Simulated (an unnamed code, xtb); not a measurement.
## Two structures of H4InNSi

Structure a: `[SiH3][NH][In]`, a singlet. Structure b: a singlet given by its coordinates. Both are isolated molecules in the gas phase, relaxed with B3LYP-D3(BJ)/def2-SVP.

a (Å):

```xyz
7

In   -2.7949    2.0212   -0.8526
N    -0.6996    1.8206   -0.4657
Si    0.0598    0.4373    0.2422
H    -1.0379   -0.5494    0.5125
H     0.7547    0.7006    1.5457
H     1.0671   -0.2446   -0.6363
H    -0.0795    2.5943   -0.7121
```

b (Å):

| atom | x (Å) | y (Å) | z (Å) |
| --- | --- | --- | --- |
| In | 1.8507 | -0.1098 | -0.4911 |
| N | -0.5750 | 0.8996 | -0.8823 |
| Si | -0.2209 | 1.0324 | 0.9260 |
| H | -1.1939 | 0.1367 | -1.1596 |
| H | -0.8713 | 1.7344 | -1.3872 |
| H | -1.4725 | 0.6208 | 1.6614 |
| H | -0.1564 | 2.5276 | 1.1059 |

Close contacts (Å): In1–N2 2.66, In1–Si3 2.76, N2–Si3 1.85, N2–H4 1.02, N2–H5 1.02, Si3–H6 1.51, Si3–H7 1.51.

Estimate which is lower in electronic energy at CCSD(T)/def2-TZVP, and by roughly how much.

The CCSD(T)/def2-TZVP calculation puts structure a lower, by 0.822 eV.

How the difference moves with the method:

| level | geometry | E(b) − E(a) (eV) | departure from the last row (eV) | job, with rough time for the two |
| --- | --- | --- | --- | --- |
| B3LYP-D3(BJ)/def2-SVP | B3LYP-D3(BJ)/def2-SVP | +0.598 | −0.224 | optimisation, 1.7 min |
| HF/def2-TZVP | B3LYP-D3(BJ)/def2-SVP | +0.982 | +0.160 | part of the CCSD(T) run |
| MP2/def2-TZVP | B3LYP-D3(BJ)/def2-SVP | +0.920 | +0.098 | part of the CCSD(T) run |
| CCSD(T)/def2-TZVP | B3LYP-D3(BJ)/def2-SVP | +0.822 |  | single point, 2.8 min |

None of the levels shown reverses the order. The largest departure from CCSD(T)/def2-TZVP is that of B3LYP-D3(BJ)/def2-SVP, 0.224 eV. Levels run at GFN2-xTB geometries aren't shown.

With harmonic frequencies from B3LYP-D3(BJ)/def2-SVP (ideal gas, rigid rotor, one conformer each, 298.15 K, 1 atm): on the last row, ΔE + ΔZPE = +0.880, ΔH = +0.890, ΔG = +0.876 eV.

The correlated steps freeze 10 core orbitals; the filled d shell of In is correlated, in a basis made for valence electrons. Atoms past krypton carry core potentials in the def2 sets and no spin–orbit term is included. Mirror images aren't counted in ΔG. Codes used: unnamed code; the last row on 1 thread of AMD EPYC (Zen 3) on a shared host.

Cost: 12 timed runs behind this (inputs of 7 atoms), on one thread of AMD EPYC (Zen 3). The machines were shared, so the times are rough. The unnamed code was a development build.
